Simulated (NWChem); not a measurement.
System: BNH4Cl2; SMILES of its parts ClBCl.N

The following NWChem deck was run.

```
start job
memory heap 200 mb stack 900 mb global 1100 mb
geometry units angstroms noautoz
  B     -0.202868     0.542951     0.000000
  H     -0.377540     1.741773     0.000000
  Cl     0.584115    -0.071008     1.544786
  Cl     0.584115    -0.071008    -1.544786
  N     -1.666079    -0.151101     0.000000
  H     -1.557341    -1.169156     0.000000
  H     -2.193378     0.115667     0.834408
  H     -2.193378     0.115667    -0.834408
end
basis spherical
  * library 6-31g*
end
dft
  xc xpbe96 cpbe96
  iterations 150
  mulliken
end
task dft energy
```

Geometry: optimised at PBE0/def2-SVP.

Task: Give the results of this calculation. (PBE/6-31G* (spherical d).) Quantities: basis functions; energy (Ha); highest occupied level (eV); orbital gap (eV); dipole (D).

Result: 
```
Item                           Result
---------------------------  --------
number of basis functions          72
energy (Ha)                  -1001.98
highest occupied level (eV)     -6.33
orbital gap (eV)                 6.13
dipole (D)                       6.53
```
